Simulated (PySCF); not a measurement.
H2BClF2O (SMILES FB(F)Cl.O), singlet, at a GFN2-xTB geometry, with bond 6-5 at 1.8 times its length; CASSCF(4,3)/6-31G in PySCF.

The PySCF input:
```python
from pyscf import gto, scf, mcscf, mp
import numpy

mol = gto.Mole()
mol.atom = '''
    B     0.23473785    0.04079648    0.24010257
    F     1.50646615   -0.35490125    0.07552885
    F    -0.06024322    0.36063891    1.50859213
    Cl   -0.51771766    0.96800932   -1.04863556
    O    -0.57505132   -1.59191385    0.16761570
    H    -1.19185518   -1.87939414    1.77109942
    H     0.12963532   -2.22484375   -0.03016275
'''
mol.basis = '6-31g'
mol.verbose = 4
mol.build()

mf = scf.RHF(mol)
mf.kernel()
mc = mcscf.CASSCF(mf, 3, 4)
mc.fix_spin_(ss=0.0)
noons, natorbs = mcscf.addons.make_natural_orbitals(mp.MP2(mf).run())
mc.kernel(natorbs)
occ = numpy.linalg.eigvalsh(mc.fcisolver.make_rdm1(mc.ci, mc.ncas, mc.nelecas))[::-1]
ss = mc.fcisolver.spin_square(mc.ci, mc.ncas, mc.nelecas)[0]
print('natural occupations', occ.round(4), ' <S^2>', round(ss, 4))
```

What the program printed (banner, timings and long lists left out):

```
PySCF version 2.14.0

[INPUT] verbose = 4
[INPUT] num. atoms = 7
[INPUT] num. electrons = 50
[INPUT] charge = 0
[INPUT] spin (= nelec alpha-beta = 2S) = 0
[INPUT] symmetry False subgroup None
[INPUT] Mole.unit = angstrom
[INPUT] Symbol           X                Y                Z      unit          X                Y                Z       unit  Magmom
[...]
nuclear repulsion = 230.221073660682
number of shells = 31
number of NR pGTOs = 142
number of NR cGTOs = 53
basis = 6-31g
ecp = {}

******** <class 'pyscf.scf.hf.RHF'> ********
method = RHF
initial guess = minao
damping factor = 0
level_shift factor = 0
DIIS = <class 'pyscf.scf.diis.CDIIS'>
diis_start_cycle = 1
diis_space = 8
diis_damp = 0
SCF conv_tol = 1e-09
SCF conv_tol_grad = None
SCF max_cycles = 50
direct_scf = True
direct_scf_tol = 1e-13
Set gradient conv threshold to 3.16228e-05
Initial guess from minao.
init E= -759.255452033558
[...]
cycle= 1 E= -758.820935953999  delta_E= 0.435  |g|= 0.717  |ddm|= 2.24
[...]
cycle= 2 E= -758.916413660626  delta_E= -0.0955  |g|= 0.458  |ddm|= 0.895
[...]
cycle= 3 E= -758.951934680581  delta_E= -0.0355  |g|= 0.0637  |ddm|= 0.296
[...]
cycle= 4 E= -758.953882931999  delta_E= -0.00195  |g|= 0.0449  |ddm|= 0.0927
[...]
cycle= 5 E= -758.954448503778  delta_E= -0.000566  |g|= 0.0113  |ddm|= 0.0432
[...]
cycle= 6 E= -758.954533503933  delta_E= -8.5e-05  |g|= 0.00339  |ddm|= 0.0232
[...]
cycle= 7 E= -758.954540926433  delta_E= -7.42e-06  |g|= 0.000574  |ddm|= 0.0073
[...]
cycle= 8 E= -758.954541162617  delta_E= -2.36e-07  |g|= 0.000194  |ddm|= 0.00113
[...]
cycle= 9 E= -758.95454120453  delta_E= -4.19e-08  |g|= 9.16e-05  |ddm|= 0.000447
[...]
cycle= 10 E= -758.954541216041  delta_E= -1.15e-08  |g|= 5.01e-05  |ddm|= 0.000227
[...]
cycle= 11 E= -758.954541219628  delta_E= -3.59e-09  |g|= 2.33e-05  |ddm|= 0.000138
[...]
cycle= 12 E= -758.954541220624  delta_E= -9.96e-10  |g|= 8.02e-06  |ddm|= 9.12e-05
[...]
Extra cycle  E= -758.954541220696  delta_E= -7.14e-11  |g|= 5.18e-06  |ddm|= 1.38e-05
converged SCF energy = -758.954541220696

******** <class 'pyscf.mp.mp2.RMP2'> ********
nocc = 25, nmo = 53
E(RMP2) = -759.460076027848  E_corr = -0.505534807152618
E(SCS-RMP2) = -759.447808448277  E_corr = -0.493267227581391
E_corr(same-spin) = -0.130816778078943
E_corr(oppo-spin) = -0.374718029073675

******** <class 'pyscf.mcscf.mc1step.CASSCF'> ********
CAS (2e+2e, 3o), ncore = 23, nvir = 27
max_cycle_macro = 50
max_cycle_micro = 4
conv_tol = 1e-07
conv_tol_grad = None
orbital rotation max_stepsize = 0.02
orbital rotation threshold for CI restart = 0.01
augmented hessian ah_max_cycle = 30
augmented hessian ah_conv_tol = 1e-12
augmented hessian ah_linear dependence = 1e-14
augmented hessian ah_level shift = 1e-08
augmented hessian ah_start_tol = 2.5
augmented hessian ah_start_cycle = 3
augmented hessian ah_grad_trust_region = 3
kf_trust_region = 3
kf_interval = 4
ci_response_space = 4
ci_grad_trust_region = 3
with_dep4 0
natorb = False
canonicalization = True
sorting_mo_energy = False
ao2mo_level = 2
internal_rotation = False
******** <class 'pyscf.fci.addons.SpinPenaltyFCISolver'> ********
max. cycles = 50
conv_tol = 1e-08
davidson only = True
linear dependence = 1e-12
level shift = 0.001
max iter space = 12
nroots = 1
pspace_size = 400
spin = None
CASCI E = -759.007403951279  S^2 = 0.0000000
Set conv_tol_grad to 0.000316228
macro iter   1 ( 21 JK    4 micro), CASSCF E = -759.017668911925  dE = -1.02649606e-02  S^2 = 0.0000000
               |grad[o]|=0.107  |grad[c]|=0.0421  |ddm|=0.116  |maxRot[o]|= 0.15
macro iter   2 ( 21 JK    4 micro), CASSCF E = -759.018563708215  dE = -8.94796290e-04  S^2 = 0.0000000
               |grad[o]|=0.0397  |grad[c]|=0.013  |ddm|=0.0243  |maxRot[o]|=0.0927
macro iter   3 ( 21 JK    4 micro), CASSCF E = -759.018701391371  dE = -1.37683156e-04  S^2 = 0.0000000
               |grad[o]|=0.0209  |grad[c]|=0.00995  |ddm|=0.00521  |maxRot[o]|=0.0314
macro iter   4 ( 21 JK    4 micro), CASSCF E = -759.018775601900  dE = -7.42105294e-05  S^2 = 0.0000000
               |grad[o]|=0.0163  |grad[c]|=0.00977  |ddm|=0.00364  |maxRot[o]|=0.0262
macro iter   5 ( 21 JK    4 micro), CASSCF E = -759.018820783951  dE = -4.51820504e-05  S^2 = 0.0000000
               |grad[o]|=0.0129  |grad[c]|=0.0101  |ddm|=0.00304  |maxRot[o]|=0.032
macro iter   6 ( 21 JK    4 micro), CASSCF E = -759.018847385895  dE = -2.66019443e-05  S^2 = 0.0000000
               |grad[o]|=0.0103  |grad[c]|=0.00984  |ddm|=0.00248  |maxRot[o]|=0.0346
macro iter   7 ( 21 JK    4 micro), CASSCF E = -759.018862461790  dE = -1.50758946e-05  S^2 = 0.0000000
               |grad[o]|=0.00855  |grad[c]|=0.00958  |ddm|=0.00206  |maxRot[o]|=0.0362
macro iter   8 ( 21 JK    4 micro), CASSCF E = -759.018870297399  dE = -7.83560893e-06  S^2 = 0.0000000
               |grad[o]|=0.00736  |grad[c]|=0.0093  |ddm|=0.00172  |maxRot[o]|=0.0372
macro iter   9 ( 21 JK    4 micro), CASSCF E = -759.018873768221  dE = -3.47082232e-06  S^2 = 0.0000000
               |grad[o]|=0.00665  |grad[c]|=0.00902  |ddm|=0.00146  |maxRot[o]|=0.0375
macro iter  10 ( 21 JK    4 micro), CASSCF E = -759.018874727853  dE = -9.59632530e-07  S^2 = 0.0000000
               |grad[o]|=0.00627  |grad[c]|=0.00876  |ddm|=0.00125  |maxRot[o]|=0.0376
macro iter  11 ( 21 JK    4 micro), CASSCF E = -759.018874361711  dE =  3.66142331e-07  S^2 = 0.0000000
               |grad[o]|=0.00613  |grad[c]|=0.00854  |ddm|=0.00108  |maxRot[o]|=0.0374
macro iter  12 ( 21 JK    4 micro), CASSCF E = -759.018878224049  dE = -3.86233751e-06  S^2 = 0.0000000
               |grad[o]|=0.00613  |grad[c]|=0.000874  |ddm|=0.000141  |maxRot[o]|=0.00972
macro iter  13 ( 21 JK    4 micro), CASSCF E = -759.018884606200  dE = -6.38215147e-06  S^2 = 0.0000000
               |grad[o]|=0.00585  |grad[c]|=0.00294  |ddm|=0.000392  |maxRot[o]|=0.0344
macro iter  14 ( 21 JK    4 micro), CASSCF E = -759.018888048901  dE = -3.44270052e-06  S^2 = 0.0000000
[...]
               |grad[o]|=0.00442  |grad[c]|=0.000575  |ddm|=5.52e-05  |maxRot[o]|=0.00263
macro iter  22 ( 21 JK    4 micro), CASSCF E = -759.018900281643  dE = -4.52179529e-06  S^2 = 0.0000000
               |grad[o]|=0.00433  |grad[c]|=0.0022  |ddm|=0.000144  |maxRot[o]|=0.0431
macro iter  23 ( 21 JK    4 micro), CASSCF E = -759.018902280221  dE = -1.99857811e-06  S^2 = 0.0000000
               |grad[o]|=0.004  |grad[c]|=0.00401  |ddm|=0.000233  |maxRot[o]|=0.0518
macro iter  24 ( 21 JK    4 micro), CASSCF E = -759.018902307101  dE = -2.68801159e-08  S^2 = 0.0000000
               |grad[o]|=0.0039  |grad[c]|=0.00529  |ddm|=0.000318  |maxRot[o]|=0.0476
macro iter  25 ( 21 JK    4 micro), CASSCF E = -759.018910600785  dE = -8.29368446e-06  S^2 = 0.0000000
               |grad[o]|=0.00411  |grad[c]|=0.00315  |ddm|=6.72e-05  |maxRot[o]|=0.0388
macro iter  26 ( 21 JK    4 micro), CASSCF E = -759.018913477094  dE = -2.87630814e-06  S^2 = 0.0000000
               |grad[o]|=0.00398  |grad[c]|=0.00194  |ddm|=0.00012  |maxRot[o]|=0.0289
macro iter  27 ( 21 JK    4 micro), CASSCF E = -759.018914987262  dE = -1.51016866e-06  S^2 = 0.0000000
               |grad[o]|=0.00371  |grad[c]|=0.00365  |ddm|=0.000247  |maxRot[o]|=0.0271
macro iter  28 ( 21 JK    4 micro), CASSCF E = -759.018914282486  dE =  7.04776653e-07  S^2 = 0.0000000
               |grad[o]|=0.00364  |grad[c]|=0.00505  |ddm|=0.000406  |maxRot[o]|=0.0227
macro iter  29 ( 21 JK    4 micro), CASSCF E = -759.018914941246  dE = -6.58760314e-07  S^2 = 0.0000000
               |grad[o]|=0.00389  |grad[c]|=0.000564  |ddm|=4.87e-05  |maxRot[o]|=0.00284
macro iter  30 ( 21 JK    4 micro), CASSCF E = -759.018917634298  dE = -2.69305167e-06  S^2 = 0.0000000
               |grad[o]|=0.00381  |grad[c]|=0.00189  |ddm|=0.000113  |maxRot[o]|=0.0232
macro iter  31 ( 21 JK    4 micro), CASSCF E = -759.018918529430  dE = -8.95131961e-07  S^2 = 0.0000000
               |grad[o]|=0.00355  |grad[c]|=0.00363  |ddm|=0.000223  |maxRot[o]|=0.0203
macro iter  32 ( 21 JK    4 micro), CASSCF E = -759.018917237626  dE =  1.29180398e-06  S^2 = 0.0000000
               |grad[o]|=0.00354  |grad[c]|=0.00507  |ddm|=0.000383  |maxRot[o]|=0.0166
macro iter  33 ( 21 JK    4 micro), CASSCF E = -759.018924517604  dE = -7.27997883e-06  S^2 = 0.0000000
               |grad[o]|=0.00387  |grad[c]|=0.000873  |ddm|=0.000106  |maxRot[o]|=0.027
macro iter  34 ( 21 JK    4 micro), CASSCF E = -759.018926604727  dE = -2.08712277e-06  S^2 = 0.0000000
               |grad[o]|=0.00378  |grad[c]|=0.00195  |ddm|=0.000137  |maxRot[o]|=0.011
macro iter  35 ( 21 JK    4 micro), CASSCF E = -759.018926819220  dE = -2.14492843e-07  S^2 = 0.0000000
               |grad[o]|=0.00353  |grad[c]|=0.00383  |ddm|=0.000345  |maxRot[o]|=0.00699
macro iter  36 ( 21 JK    4 micro), CASSCF E = -759.018924741986  dE =  2.07723394e-06  S^2 = 0.0000000
               |grad[o]|=0.00353  |grad[c]|=0.0054  |ddm|=0.000563  |maxRot[o]|=0.00457
macro iter  37 ( 21 JK    4 micro), CASSCF E = -759.018925520293  dE = -7.78306799e-07  S^2 = 0.0000000
               |grad[o]|=0.00385  |grad[c]|=0.000574  |ddm|=5.07e-05  |maxRot[o]|=0.00344
macro iter  38 ( 21 JK    4 micro), CASSCF E = -759.018927586255  dE = -2.06596212e-06  S^2 = 0.0000000
               |grad[o]|=0.00375  |grad[c]|=0.00195  |ddm|=0.000156  |maxRot[o]|=0.0109
macro iter  39 ( 21 JK    4 micro), CASSCF E = -759.018927642268  dE = -5.60128228e-08  S^2 = 0.0000000
               |grad[o]|=0.00351  |grad[c]|=0.00385  |ddm|=0.000336  |maxRot[o]|=0.00644
macro iter  40 ( 21 JK    4 micro), CASSCF E = -759.018933990443  dE = -6.34817513e-06  S^2 = 0.0000000
               |grad[o]|=0.00353  |grad[c]|=0.00163  |ddm|=0.000123  |maxRot[o]|=0.0202
macro iter  41 ( 21 JK    4 micro), CASSCF E = -759.018935522539  dE = -1.53209646e-06  S^2 = 0.0000000
               |grad[o]|=0.00341  |grad[c]|=0.00173  |ddm|=0.000163  |maxRot[o]|=0.00624
macro iter  42 ( 21 JK    4 micro), CASSCF E = -759.018935336110  dE =  1.86429133e-07  S^2 = 0.0000000
               |grad[o]|=0.0032  |grad[c]|=0.00374  |ddm|=0.000397  |maxRot[o]|=0.00155
macro iter  43 ( 22 JK    4 micro), CASSCF E = -759.018949398950  dE = -1.40628397e-05  S^2 = 0.0000000
               |grad[o]|=0.00321  |grad[c]|=0.0019  |ddm|=0.000165  |maxRot[o]|=0.0401
macro iter  44 ( 21 JK    4 micro), CASSCF E = -759.018950320755  dE = -9.21805281e-07  S^2 = 0.0000000
               |grad[o]|=0.00298  |grad[c]|=0.00184  |ddm|=0.000222  |maxRot[o]|=0.00119
macro iter  45 ( 21 JK    4 micro), CASSCF E = -759.018949624032  dE =  6.96723760e-07  S^2 = 0.0000000
               |grad[o]|=0.0028  |grad[c]|=0.00411  |ddm|=0.00065  |maxRot[o]|=0.00806
macro iter  46 ( 21 JK    4 micro), CASSCF E = -759.018959188055  dE = -9.56402357e-06  S^2 = 0.0000000
               |grad[o]|=0.00285  |grad[c]|=0.000737  |ddm|=0.000127  |maxRot[o]|=0.0239
macro iter  47 ( 21 JK    4 micro), CASSCF E = -759.018959942754  dE = -7.54698590e-07  S^2 = 0.0000000
               |grad[o]|=0.00266  |grad[c]|=0.00196  |ddm|=0.000266  |maxRot[o]|=0.0047
macro iter  48 ( 21 JK    4 micro), CASSCF E = -759.018959087901  dE =  8.54852829e-07  S^2 = 0.0000000
               |grad[o]|=0.00251  |grad[c]|=0.00441  |ddm|=0.000608  |maxRot[o]|=0.0125
macro iter  49 ( 21 JK    4 micro), CASSCF E = -759.018959453311  dE = -3.65410415e-07  S^2 = 0.0000000
               |grad[o]|=0.00258  |grad[c]|=0.000423  |ddm|=5.81e-05  |maxRot[o]|=0.00406
macro iter  50 ( 21 JK    4 micro), CASSCF E = -759.018960144094  dE = -6.90783054e-07  S^2 = 0.0000000
               |grad[o]|=0.00252  |grad[c]|=0.00193  |ddm|=0.000294  |maxRot[o]|=0.0039
1-step CASSCF not converged,  50 macro (1051 JK 200 micro) steps
CASSCF canonicalization
Density matrix diagonal elements [1.9997339  1.76974835 0.23051775]
CASSCF energy = -759.018960144094
CASCI E = -759.018960144094  E(CI) = -5.90218775164362  S^2 = 0.0000000
natural occupations [1.9998 1.7812 0.219 ]  <S^2> 0.0
```

The run did not converge; its last values are not results.
